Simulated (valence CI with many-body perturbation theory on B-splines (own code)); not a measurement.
**Hs⁹⁴⁺: calculated level list**

Method: valence CI with perturbative core correlation (CI+MBPT): four valence electrons over a frozen Dirac-Fock core [Ne], radial functions for each j: 11 s, 11 p, 9 d, 7 f, 5 g, 2 h, 1 i, with the one-electron correlation potential Σ1 (screened to all orders), the two-electron term Σ2, the three-electron term Σ3, Breit, model QED; selected single and double excitations, second order for the rest (own B-spline code, finite nucleus).

The last digits are not significant, and no measured levels were compared; by estimate large intervals hold to a few tenths of a per cent, small ones and those within an open d or f shell to about a per cent.

Levels 1 to 45 of 77, with energies above the lowest level, (3s^2 3p1/2^2) J=0. "Leading %" is the weight of the configuration and term that name the level; weights of strongly mixed levels are sums over their largest components and can fall short. In the jj column 3d3/2^4 stands for four electrons in 3d with j = 3/2. Lifetimes count E1, E2, E3, M1 and M2 decay at the calculated energies, and are blank where another channel may lead or the interval is too uncertain; long ones can be off by a factor of two.

| No. | Configuration | Term | J | E (Ry) | Leading % | Lifetime | g | Leading jj |
| --- | --- | --- | --- | --- | --- | --- | --- | --- |
| 1 | 3s²3p² | ³P | 0 | 0.00 | 67 |  |  | 3s^2 3p1/2^2 (100 %) |
| 2 | 3s²3p² | ³P | 1 | 178.14 | 100 | 13.0 ps | 1.473 | 3s^2 3p1/2 3p3/2 (100 %) |
| 3 | 3s²3p² | ¹D | 2 | 179.07 | 66 | 114 ps | 1.133 | 3s^2 3p1/2 3p3/2 (100 %) |
| 4 | 3s3p³ | ³P° | 2 | 201.61 | 48 | 12.6 ps | 1.452 | 3s 3p1/2^2 3p3/2 (96 %) |
| 5 | 3s3p³ | ¹P° | 1 | 204.03 | 22 | 73.0 fs | 1.020 | 3s 3p1/2^2 3p3/2 (68 %) |
| 6 | 3s²3p3d | ³F° | 2 | 204.31 | 73 | 30.9 ps | 0.752 | 3s^2 3p1/2 3d3/2 (97 %) |
| 7 | 3s²3p3d | ³D° | 1 | 210.96 | 34 | 4.64 fs | 0.912 | 3s^2 3p1/2 3d3/2 (68 %) |
| 8 | 3s3p²3d | ³D | 1 | 228.43 | 49 | 6.77 ps | 0.460 | 3s 3p1/2^2 3d3/2 (100 %) |
| 9 | 3s3p²3d | ³D | 2 | 229.41 | 30 | 5.99 ps | 1.076 | 3s 3p1/2^2 3d3/2 (100 %) |
| 10 | 3s²3p3d | ³P° | 2 | 240.71 | 48 | 361 fs | 1.263 | 3s^2 3p1/2 3d5/2 (99 %) |
| 11 | 3s²3p3d | ³F° | 3 | 241.05 | 46 | 429 fs | 1.080 | 3s^2 3p1/2 3d5/2 (100 %) |
| 12 | 3s3p²3d | ³D | 3 | 264.28 | 39 | 421 fs | 1.308 | 3s 3p1/2^2 3d5/2 (100 %) |
| 13 | 3s3p²3d | ³D | 2 | 266.11 | 27 | 395 fs | 1.030 | 3s 3p1/2^2 3d5/2 (100 %) |
| 14 | 3s²3p² | ³P | 2 | 358.41 | 66 | 3.22 ps | 1.300 | 3s^2 3p3/2^2 (99 %) |
| 15 | 3s²3p² | ¹S | 0 | 360.83 | 66 | 3.96 ps |  | 3s^2 3p3/2^2 (99 %) |
| 16 | 3s3p³ | ³D° | 2 | 378.25 | 50 | 51.9 fs | 1.489 | 3s 3p1/2 3p3/2^2 (93 %) |
| 17 | 3s3p³ | ³D° | 3 | 380.64 | 95 | 75.9 fs | 1.287 | 3s 3p1/2 3p3/2^2 (95 %) |
| 18 | 3s3p³ | ³P° | 0 | 381.43 | 75 | 55.9 fs |  | 3s 3p1/2 3p3/2^2 (75 %) |
| 19 | 3s3p³ | ¹D° | 2 | 382.83 | 44 | 25.4 fs | 1.105 | 3s 3p1/2 3p3/2^2 (58 %) |
| 20 | 3s3p³ | ³P° | 1 | 383.28 | 22 | 40.0 fs | 1.213 | 3s 3p1/2 3p3/2^2 (65 %) |
| 21 | 3s3p³ | ³P° | 1 | 385.27 | 36 | 7.29 fs | 1.300 | 3s 3p1/2 3p3/2^2 (99 %) |
| 22 | 3s²3p3d | ³F° | 3 | 387.22 | 49 | 10.9 fs | 1.051 | 3s^2 3p3/2 3d3/2 (95 %) |
| 23 | 3s²3p3d | ³P° | 0 | 388.79 | 75 | 6.63 fs |  | 3s^2 3p3/2 3d3/2 (75 %) |
| 24 | 3s²3p3d | ³P° | 1 | 388.84 | 34 | 5.01 fs | 1.129 | 3s^2 3p3/2 3d3/2 (65 %) |
| 25 | 3s3p³ | ¹D° | 2 | 389.09 | 33 | 4.19 fs | 1.036 | 3s^2 3p3/2 3d3/2 (51 %) |
| 26 | 3s3p²3d | ⁵F | 2 | 403.18 | 36 | 291 fs | 1.063 | 3s 3p1/2 3p3/2 3d3/2 (90 %) |
| 27 | 3s3p²3d | ⁵D | 0 | 403.75 | 77 | 1.44 ps |  | 3s 3p1/2 3p3/2 3d3/2 (97 %) |
| 28 | 3s3p²3d | ⁵D | 1 | 403.97 | 47 | 360 fs | 1.070 | 3s 3p1/2 3p3/2 3d3/2 (100 %) |
| 29 | 3s3p²3d | ⁵F | 3 | 404.66 | 39 | 309 fs | 1.089 | 3s 3p1/2 3p3/2 3d3/2 (100 %) |
| 30 | 3s3p²3d | ³G | 4 | 406.75 | 33 | 3.76 ps | 1.108 | 3s 3p1/2 3p3/2 3d3/2 (99 %) |
| 31 | 3p⁴ | ³P | 2 | 407.07 | 32 | 37.7 fs | 1.251 | 3s 3p1/2 3p3/2 3d3/2 (50 %) |
| 32 | 3s3p²3d | ³F | 2 | 408.16 | 48 | 23.5 fs | 0.897 | 3s 3p1/2 3p3/2 3d3/2 (82 %) |
| 33 | 3p⁴ | ¹S | 0 | 409.00 | 35 | 33.6 fs |  | 3p1/2^2 3p3/2^2 (52 %) |
| 34 | 3s3p²3d | ¹F | 3 | 409.49 | 27 | 9.44 fs | 1.070 | 3s 3p1/2 3p3/2 3d3/2 (100 %) |
| 35 | 3s3p²3d | ³D | 1 | 410.18 | 23 | 8.78 fs | 1.184 | 3s 3p1/2 3p3/2 3d3/2 (100 %) |
| 36 | 3s3p²3d | ³F | 3 | 410.38 | 26 | 9.23 fs | 1.069 | 3s 3p1/2 3p3/2 3d3/2 (100 %) |
| 37 | 3s3p²3d | ³D | 1 | 410.54 | 39 | 8.80 fs | 1.174 | 3s 3p1/2 3p3/2 3d3/2 (100 %) |
| 38 | 3s3p²3d | ³D | 2 | 411.23 | 16 | 6.14 fs | 1.208 | 3s 3p1/2 3p3/2 3d3/2 (81 %) |
| 39 | 3s²3d² | ³F | 2 | 413.58 | 23 | 4.58 fs | 0.984 | 3s 3p1/2 3p3/2 3d3/2 (47 %) |
| 40 | 3s3p²3d | ³D | 1 | 414.21 | 35 | 4.46 fs | 0.995 | 3s 3p1/2 3p3/2 3d3/2 (100 %) |
| 41 | 3s²3d² | ³P | 0 | 414.65 | 25 | 5.66 fs |  | 3s^2 3d3/2^2 (39 %) |
| 42 | 3s²3d² | ³F | 2 | 418.24 | 31 | 3.07 fs | 0.894 | 3s 3p1/2 3p3/2 3d3/2 (49 %) |
| 43 | 3s²3p3d | ³F° | 4 | 418.27 | 99 | 8.06 ps | 1.220 | 3s^2 3p3/2 3d5/2 (99 %) |
| 44 | 3s²3p3d | ¹D° | 2 | 419.59 | 45 | 481 fs | 1.190 | 3s^2 3p3/2 3d5/2 (99 %) |
| 45 | 3s²3d² | ³P | 0 | 421.24 | 33 | 2.80 fs |  | 3s^2 3d3/2^2 (53 %) |

The ionisation energy to 3s²3p ²P°1/2 of the next ion comes out as 17464 eV (NIST: 17500 ± 400 eV (theoretical)). All 77 levels together are meant to be complete up to 458.86 Ry.

The run behind this took 3.3 min of wall time on one thread of Arm Neoverse V1. The host was shared with other jobs.
